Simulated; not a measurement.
Start from `O/C=C(\O)[SiH2]Cl` and change one atom or group to get `O/C=C/[SiH2]Cl`.

PBE0-D4/def2-TZVP geometries, multiplicity 1. Each molecule was computed in one conformer, which needn't be the lowest.

```json
{"property": "LUMO energy (B3LYP/def2-TZVPP) / eV", "`O/C=C(\\O)[SiH2]Cl`": "-0.47"}
{"property": "HOMO–LUMO gap (ωB97M-V/def2-TZVPP) / eV", "`O/C=C(\\O)[SiH2]Cl`": "10.44"}
{"property": "size of the dipole moment (PBE/def2-TZVPP) / D", "`O/C=C(\\O)[SiH2]Cl`": "0.42"}
{"property": "HOMO energy (PBE/def2-TZVPP) / eV", "`O/C=C(\\O)[SiH2]Cl`": "-5.42"}
{"property": "HOMO energy (ωB97M-V/def2-TZVPP) / eV", "`O/C=C(\\O)[SiH2]Cl`": "-8.83"}
{"property": "LUMO energy (PBE/def2-TZVPP) / eV", "`O/C=C(\\O)[SiH2]Cl`": "-1.15"}
```

Q: What does the change do to each property? (An estimate is asked.)

A: The calculation gave: 
| property | `O/C=C/[SiH2]Cl` | shift |
| --- | --- | --- |
| LUMO energy (B3LYP/def2-TZVPP) / eV | -0.54 | -0.07 |
| HOMO–LUMO gap (ωB97M-V/def2-TZVPP) / eV | 11.25 | 0.81 |
| size of the dipole moment (PBE/def2-TZVPP) / D | 3.46 | 3.04 |
| HOMO energy (PBE/def2-TZVPP) / eV | -6.16 | -0.74 |
| HOMO energy (ωB97M-V/def2-TZVPP) / eV | -9.54 | -0.71 |
| LUMO energy (PBE/def2-TZVPP) / eV | -1.29 | -0.14 |

With PBE0 the HOMO falls by 0.70 eV and the LUMO falls by 0.07 eV, so the gap widens by about 0.63 eV. PBE moves the HOMO by -0.74 eV and ωB97M-V by -0.71 eV. Dipoles are sizes alone; their direction can turn.

B3LYP here is the variant with VWN-RPA as its local correlation; programs differ in this.

Positive LUMOs are unbound, so they and the gaps depend on the basis.

Wall times of runs on species here (10 to 11 atoms): PBE0-D4/def2-TZVPP single point (2 runs), 2.9 to 4.2 s each; wB97M-V/def2-TZVPP single point (2 runs), 11 to 15 s each; PBE0-D4/def2-TZVP relaxation (2 runs), 30 s to 2 min each. They ran on 4 threads of Arm Neoverse V1 or Arm Neoverse V2. The hosts were shared, so the times are rough. The program was a development build.
